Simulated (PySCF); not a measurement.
# Er(NC)3 at several levels of theory

Computed with PySCF 2.14.0 (density fitting, no spin-orbit coupling) at the geometry relaxed with TPSS:

```xyz
7
Er(NC)3 (singlet in the valence; each metal's 4f electrons, 11 of them, lie in its core potential, out of spins and levels)
Er    0.0000    0.0000    0.0000
N     2.1838    0.0000    0.0000
C     3.3810    0.0000    0.0000
N    -1.0919    1.8912    0.0000
C    -1.6905    2.9281    0.0000
N    -1.0919   -1.8912    0.0000
C    -1.6905   -2.9281    0.0000
```

| level | basis | state | HOMO (eV) | gap (eV) | charge on Er1 (e) | population of f-type functions on Er1 (polarisation alone where 4f lies in the core) | dipole about the centre of mass (D) | largest force component (eV/Å) |
| --- | --- | --- | --- | --- | --- | --- | --- | --- |
| TPSS | Er lcecp-1-SVP with ECP57, N def2-SVP, C def2-SVP | singlet | -7.42 | 3.34 | 1.30 | 0.04 | 0.00 | 0.00 |
| TPSS | Er lcecp-1-TZVP with ECP57, N def2-TZVP, C def2-TZVP | singlet | -7.57 | 3.49 | 1.83 | 0.04 | 0.00 | 0.91 |

In the lcecp rows the 4f levels are missing from HOMO and gap, and the state counts the valence alone.

Charges are Mulliken's, which hang on the basis. The relaxation used the grid (50, 194), these runs (75, 302) or, all-electron (x2c bases, spin-free X2C Hamiltonian), (99, 590).

(1) Order these levels, in the first row's basis, by the HOMO–LUMO gap they give here, smallest first.
A. PBE
B. M06-L
C. revPBE
D. wB97X

(2) And their other results?

No frequency check is given that shows the relaxed geometry to be a minimum. An lcecp potential fixes the number of 4f electrons, so in runs with it no electron can move into or out of that shell.

Answers

(1) A (2.84 eV), C (2.94 eV), B (4.07 eV), D (10.07 eV).

(2) 
```
 level    state  HOMO (eV)  gap (eV)  charge on Er1 (e)  population of f-type functions on Er1 (polarisation alone where 4f lies in the core)  dipole about the centre of mass (D)  largest force component (eV/Å)
 M06-L  singlet      -7.49      4.07               1.51                                                                                  0.04                                 0.00                            0.72
   PBE  singlet      -7.22      2.84               1.18                                                                                  0.05                                 0.00                            0.32
 wB97X  singlet     -11.45     10.07               1.38                                                                                  0.05                                 0.00                            1.28
revPBE  singlet      -7.18      2.94               1.22                                                                                  0.05                                 0.00                            0.54
```

Timing: 6 timed runs behind this (inputs of 7 atoms) needed 5.8 to 47 s of wall time each (median 8.8 s), on 2 threads of Arm Neoverse V2. The hosts were shared with other jobs.
